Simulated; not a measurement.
The neptunium ion Np4+, 89 electrons, occupied as [Xe] 4f14 5d10 5f3 6p6 6f2 (not the ground configuration).

Calculated with a radial shooting solver on a logarithmic mesh with Libxc functionals: scalar-relativistic Kohn-Sham, SCAN, spin-unpolarised, spherical densities, finite nucleus; meta-GGA in the generalised Kohn-Sham scheme; Fermi nuclear charge, rms radius 5.7436 fm.

Energy parts (hartree):
part                       energy
total                 -28744.3459
kinetic                33914.1997
electron-nucleus      -72677.5051
Hartree                10499.2468
exchange-correlation    -480.2872

Orbitals (lengths in bohr, moments of r in powers of bohr; r(max) is where P^2 peaks; r(90%) holds 90 % of the orbital's charge):
1s: occ. 2; eigenvalue (hartree) -4380.888; r(90%) 0.0249; <r^2> 0.0002540; r(max) 0.007970; <1/r> 125.0
2s: occ. 2; eigenvalue (hartree) -825.6396; r(90%) 0.0881; <r^2> 0.003786; r(max) 0.04748; <1/r> 29.50
2p: occ. 6; eigenvalue (hartree) -683.9801; r(90%) 0.0862; <r^2> 0.003404; r(max) 0.04070; <1/r> 24.49
3s: occ. 2; eigenvalue (hartree) -211.3970; r(90%) 0.214; <r^2> 0.02423; r(max) 0.1344; <1/r> 10.87
3p: occ. 6; eigenvalue (hartree) -172.0108; r(90%) 0.224; <r^2> 0.02610; r(max) 0.1374; <1/r> 9.464
3d: occ. 10; eigenvalue (hartree) -138.2168; r(90%) 0.211; <r^2> 0.02179; r(max) 0.1126; <1/r> 8.760
4s: occ. 2; eigenvalue (hartree) -56.10395; r(90%) 0.449; <r^2> 0.1116; r(max) 0.2994; <1/r> 4.741
4p: occ. 6; eigenvalue (hartree) -43.19324; r(90%) 0.489; <r^2> 0.1304; r(max) 0.3201; <1/r> 4.168
4d: occ. 10; eigenvalue (hartree) -30.30501; r(90%) 0.520; <r^2> 0.1424; r(max) 0.3232; <1/r> 3.763
4f: occ. 14; eigenvalue (hartree) -16.76610; r(90%) 0.537; <r^2> 0.1410; r(max) 0.2808; <1/r> 3.418
5s: occ. 2; eigenvalue (hartree) -14.16824; r(90%) 0.921; <r^2> 0.4770; r(max) 0.6211; <1/r> 2.139
5p: occ. 6; eigenvalue (hartree) -10.15777; r(90%) 1.04; <r^2> 0.6040; r(max) 0.6898; <1/r> 1.851
5d: occ. 10; eigenvalue (hartree) -5.91784; r(90%) 1.24; <r^2> 0.8278; r(max) 0.7750; <1/r> 1.548
5f: occ. 3; eigenvalue (hartree) -2.02800; r(90%) 1.85; <r^2> 1.695; r(max) 0.9900; <1/r> 1.077
6p: occ. 6; eigenvalue (hartree) -2.61681; r(90%) 2.30; <r^2> 2.936; r(max) 1.505; <1/r> 0.8007
6f: occ. 2; eigenvalue (hartree) -0.70986; r(90%) 5.15; <r^2> 14.39; r(max) 3.279; <1/r> 0.3561

The highest occupied level is 6f at -19.316 eV. The density falls to 0.001 e/bohr^3 at r = 4.92 bohr. Summed over all electrons, <r^2> = 69.19 bohr^2, which gives a Langevin (diamagnetic) susceptibility term of -54.8 x 10^-6 cm^3/mol.

Empty levels of this run are not shown, since the potential may be unsettled where no density lies.

Run time: the calculation behind this took 0.21 s (wall time) on one thread (processor not recorded).
